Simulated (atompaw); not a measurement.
# PBE PAW (atompaw) dataset for Ne (Z = 10), scalar-relativistic all-electron reference.

* Element: neon
* Generator: atompaw 4.2.0.5
* Type: PAW
* Functional: PBE
* Relativity: scalar-relativistic
* Frozen core: [He]
* Valence charge: 8
* Reference configuration: 2s2 2p5 (charge +1)
* Partial waves: 2s (bound): rc 0.75 bohr; 2s channel at -2.9 Ry: rc 0.75 bohr; 2p (bound): rc 0.75 bohr; 2p channel at 0.25 Ry: rc 0.75 bohr
* Local potential: troulliermartins scheme with l = 2 at 1 Ry, radius 0.60 bohr
* Core correction: smooth core density matched at 0.55 bohr
* Augmentation charge: sinc compensation charge, radius 0.60 bohr; PAW radius 0.75 bohr; waves and projectors: custom rrkj gramschmidtortho

All-electron outer shells of the reference configuration (PBE, scalar-relativistic, ld1.x):

```json
{"shell": "2s", "level (eV)": "-55.65", "outermost node (bohr)": "0.22", "outermost maximum (bohr)": "0.67"}
{"shell": "2p", "level (eV)": "-32.28", "outermost node (bohr)": "–", "outermost maximum (bohr)": "0.60"}
```

Q: Does the generator finish with these settings?

A: Yes, a potential is produced.

Q: Estimate the cutoffs (Ry, on a coarse ladder) from which the occupation-weighted sum of valence levels, in a spherical-Bessel basis at the reference potential, stays within 10 and 1 mRy of its value at 400 Ry.

A: 140 Ry and 230 Ry.

Q: Does the potential have ghost states?

A: No extra level below or beside the all-electron valence levels (s, p, d, f tested).

Q: Is the overlap operator S = 1 + Σ q|β⟩⟨β| positive definite (Bessel basis up to 400 Ry)?

A: Yes: its lowest eigenvalue is 0.51 (s channel).

Q: Which valence shell sets the plane-wave cutoff?

A: 2p: its level needs 140 Ry to come within 1 mRy, against 40 Ry for 2s.

The atompaw run behind this took 0.38 s (wall time) on one thread (processor not recorded).
